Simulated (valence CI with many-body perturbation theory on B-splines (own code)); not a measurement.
# Mc⁴³⁺: key properties

Computed by configuration interaction combined with many-body perturbation theory (CI+MBPT): four valence electrons over a frozen Dirac-Fock core [Xe] 4f14, radial functions for each j: 9 s, 9 p, 10 d, 8 f, 5 g, 3 h, 1 i, with the one-electron correlation potential Σ1 (screened to all orders), the two-electron term Σ2, the three-electron term Σ3, Breit, model QED; selected single and double excitations, second order for the rest (own B-spline code, finite nucleus).

The last digits are not significant, and no measured levels were compared; by estimate large intervals hold to a few tenths of a per cent, small ones and those within an open d or f shell to about a per cent. The list stops below the first excitations out of the core. Only levels of the ground parity were solved; by the run's estimate the other parity begins above the list, which can be wrong where configurations are misplaced. The start configuration was taken from a lighter ion of the sequence.

Levels are named by their leading jj configuration (3d3/2^4 stands for four electrons in 3d with j = 3/2), which in mixed levels can hold well under half, so a name can repeat and another be missing.

Rates and lifetimes use the calculated energies. Strong lines usually hold to 10 to 20 %, long lifetimes can be off by a factor of two.

(1) What is the ground level?

(2) How well does LS coupling describe the low levels?

(3) What is the ionisation energy?

Results:

(1) (5d3/2^4) J=0, composition 61 % 5d⁴ ³P + 22 % 5d⁴ ⁵D + 16 % 5d⁴ ¹S.

(2) Among the lowest 20 levels the leading LS term, summed over configurations, holds 49 % on average. For single configurations the figures are 49 % in LS and 99 % in jj coupling. Terms mix most in the J = 2 level at 399870 cm⁻¹, where the leading one holds 23 %.

(3) 1683 eV.

Cost: the calculation behind this took 2.4 min on one thread of Arm Neoverse V1. The host was shared with other jobs.
